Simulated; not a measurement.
Values are calculated unless marked as measured or tabulated.
Mean orbital radii <r> (bohr) of the radium ion Ra+, [Rn] 7s1, at several levels of relativity; Dirac values are averaged over j with weights 2j + 1. Spin-unpolarised spherical Kohn-Sham, PBE, point nucleus unless stated (finite: rms radius 5.7211 fm), a radial shooting solver on a logarithmic mesh with Libxc functionals. A level marked "c x" has the speed of light scaled by that factor.

shell       non-rel.  scalar-rel.  scalar-rel., finite nucleus  Dirac, finite nucleus  change of magnitude, last against first (%)
4s            0.3880       0.3438                       0.3439                 0.3438                                       -11.40
4p            0.3885       0.3687                       0.3687                 0.3667                                        -5.63
4d            0.3874       0.3842                       0.3842                 0.3844                                        -0.75
4f            0.3806       0.3877                       0.3877                 0.3882                                        +2.02
5s            0.8206       0.7314                       0.7318                 0.7326                                       -10.72
5p            0.8625       0.8255                       0.8255                 0.8223                                        -4.66
5d            0.9846       0.9956                       0.9955                 0.9977                                        +1.33
6s             1.877        1.672                        1.673                  1.677                                       -10.66
6p             2.134        2.082                        2.082                  2.076                                        -2.73
6d (empty)     3.263        3.571                        3.570                  3.587                                        +9.95
7s             4.737        4.298                        4.301                  4.309                                        -9.02
7p (empty)     5.723        5.696                        5.696                  5.667                                        -0.97

Timing: 4 timed runs behind this took 0.19 to 0.25 s of wall time each, on one thread (processor not recorded).
